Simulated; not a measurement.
Calculated with an electronic-structure code (gas phase, PBE0-D4/def2-TZVP geometries, no zero-point term in ΔE). CCSD(T)/CBS is the MP2 limit (def2-TZVPP, def2-QZVPP) plus CCSD(T) − MP2 in def2-TZVPP, frozen cores. Functionals use def2-TZVPP. For Ga outer-core shells are correlated without core-valence functions, which leaves a few kJ/mol of doubt a bond. Scalar relativity is left out up to krypton. One conformer a species, not always the lowest.

`[F][GaH][ZnH]` + `NCF` → `[NH2][ZnH]` + `F[CH2][GaH][F]`  (formal exchange of groups at a Zn–Ga bond)

`[F][GaH][ZnH]`:

Cartesian coordinates in Å:
```
F 1.674 -1.027 1.000
Ga 0.447 0.239 0.782
Zn -0.905 -0.127 -1.227
H 0.542 1.289 1.955
H -1.758 -0.374 -2.510
```

`NCF`:

```xyz
7

N    -0.890   -0.065   -0.042
C     0.502   -0.222    0.026
F     1.208    0.993    0.049
H    -1.270    0.414    0.762
H    -1.191    0.398   -0.888
H     0.778   -0.750    0.941
H     0.864   -0.767   -0.848
```

`[NH2][ZnH]`:

```xyz
5

N     0.229    0.785   -0.170
Zn   -0.139   -0.907    0.379
H    -0.486    1.496   -0.125
H     0.782    0.936   -1.000
H    -0.387   -2.310    0.917
```

`F[CH2][GaH][F]`:

Z-matrix (Å, degrees):
```
C
Ga 1 1.980
F 1 1.389 2 111.3
H 1 1.095 2 110.5 3 -120.7
H 1 1.095 2 110.5 3 120.7
F 2 1.764 1 111.5 3 -180.0
H 2 1.554 1 133.4 3 0.0
```

CCSD(T)/CBS gives +21.1 kJ/mol.

Task: Another level gave +28.6 kJ/mol. Which?
A. ωB97X-V/def2-TZVPP
B. revPBE/def2-TZVPP
C. SCS-MP2/def2-TZVPP
D. LC-ωPBE/def2-TZVPP

Result: A. ωB97X-V 28.6, revPBE 35.3, LC-ωPBE 23.6, SCS-MP2/def2-TZVPP 17.1 kJ/mol.

Largest T1 diagnostic among the species: 0.016.

At CCSD(T), def2-SVP lies +36.1 kJ/mol from the extrapolated value and def2-TZVPP +1.2 kJ/mol. In def2-TZVPP, CCSD(T) changes the Hartree–Fock value by −26.4 kJ/mol (the triples alone add −2.3 kJ/mol) and MP2 by −37.1 kJ/mol. From BLYP to BHLYP (50 % exact exchange), in def2-TZVPP and without D4, ΔE moves by +7.9 kJ/mol.

Wall times of runs on species here (5 to 7 atoms): PBE0-D4/def2-TZVPP single point (4 runs), 1.1 to 3.2 s each; LC-wPBE/def2-TZVPP single point (4 runs), 1.1 to 2.8 s each; wB97X-V/def2-TZVPP single point (4 runs), 3.1 to 9 s each; PBE0-D4/def2-TZVP relaxation (4 runs), 8 to 60 s each; PBE0-D4/def2-TZVP vibrational analysis (4 runs), 24 s to 1.8 min each; CCSD(T)/def2-TZVPP single point (2 runs), 13 s to 1.7 min each. They ran on 2 threads of Arm Neoverse V1 or Arm Neoverse V2 (where recorded). Some hosts were shared, so the times are rough. The program was a development build.
